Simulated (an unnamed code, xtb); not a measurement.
One start relaxed at several levels (xtb for GFN2-xTB, else the unnamed code in def2-TZVP; correlated levels with the program's default frozen cores; the unnamed code runs restricted): H4OSi3, drawn as [SiH3][Si@H]1O[Si]1.

```xyz
8

Si     0.0516    -0.9076     0.8540
O      0.8904     1.5951    -1.0070
Si     0.6444     0.7372    -2.4767
Si    -0.5181     0.7010    -0.5862
H     -1.1412    -1.6890     1.2123
H      0.6244    -0.2991     2.0638
H      1.0485    -1.7891     0.2288
H     -1.6000     1.6514    -0.2890
```
Charge 0, spin multiplicity 1.

MP2 started from a stationary point reached with PBE0/def2-TZVP. Bonds are judged by distance (1.2 times the sum of covalent radii, 1.32 for bridging hydrogen, 1.5 where pieces are held stiffly; atoms across a flat four-ring of two O, N, S or halogen bridges, and doubly bridged s-block atoms, are not joined).

| level | first stationary point | lowering from it (kcal/mol) | final structure | point group | O–Si bonds (Å) | Si–Si bonds (Å) | Si–H bonds (Å) | lowest mode (cm⁻¹) | rough cost (core-s, shared machine) |
|---|---|---|---|---|---|---|---|---|---|
| GFN2-xTB | minimum | 0.0 | same bonds | C1 | 1.615 to 1.830 | 2.282 to 2.285 | 1.470 to 1.482 | 77 | - |
| PBE | minimum | 0.0 | same bonds | C1 | 1.679 to 1.779 | 2.297 to 2.342 | 1.497 to 1.501 | 89 | 100 |
| PBE0 | minimum | 0.0 | same bonds | C1 | 1.659 to 1.746 | 2.275 to 2.333 | 1.488 to 1.490 | 92 | 200 |
| MP2 | minimum | 0.0 | same bonds | C1 | 1.671 to 1.765 | 2.284 to 2.338 | 1.480 to 1.483 | 95 | 400 (from a pre-relaxed start) |

GFN2-xTB: Another start of this set ends 15.4 kcal/mol lower at this level ([SiH]#[Si]O[SiH3]; Cs).
